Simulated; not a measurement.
Md46+, 55 electrons, occupied as [Kr] 4d10 4f9 (the NIST ground configuration). Calculated with a radial shooting solver on a logarithmic mesh with Libxc functionals: non-relativistic Kohn-Sham, TPSS, spin-polarised, spherical densities, point nucleus; open shells are filled with parallel spins first (spin-orbit coupling, left out, can overturn this in heavy ions); meta-GGA in the generalised Kohn-Sham scheme; relativity is left out, which matters for an element this heavy.

Unscreened Slater integrals over Kohn-Sham orbitals (cm^-1). They are taken over the spin-up orbitals. Empty in this configuration: 5s.

| integral | value |
|---|---|
| F0(4f,4f) | 730360 |
| F2(4f,4f) | 391060 |
| F4(4f,4f) | 256280 |
| F6(4f,4f) | 187870 |
| F0(4f,4d) | 687220 |
| F2(4f,4d) | 341550 |
| F4(4f,4d) | 221100 |
| G1(4f,4d) | 341900 |
| G3(4f,4d) | 238120 |
| G5(4f,4d) | 175620 |
| F0(4f,4p) | 672330 |
| F2(4f,4p) | 332990 |
| G2(4f,4p) | 246990 |
| G4(4f,4p) | 184660 |
| F0(4f,5s) | 440120 |
| G3(4f,5s) | 38128 |
| F0(4d,4d) | 662460 |
| F2(4d,4d) | 339400 |
| F4(4d,4d) | 231050 |
| F0(4d,4p) | 649390 |
| F2(4d,4p) | 333470 |
| G1(4d,4p) | 404440 |
| G3(4d,4p) | 261630 |
| F0(4d,5s) | 433090 |
| G2(4d,5s) | 43319 |
| F0(4p,4p) | 639280 |
| F2(4p,4p) | 335030 |
| F0(4p,5s) | 429980 |
| G1(4p,5s) | 42867 |
| F0(5s,5s) | 359060 |

Derived for the open shells (J is the average intra-shell exchange parameter used in DFT+U). 4f: F4/F2 = 0.655, F6/F2 = 0.480, J = (286 F2 + 195 F4 + 250 F6)/6435 = 32450 cm^-1.

The run behind this took 0.18 s on one thread (processor not recorded).
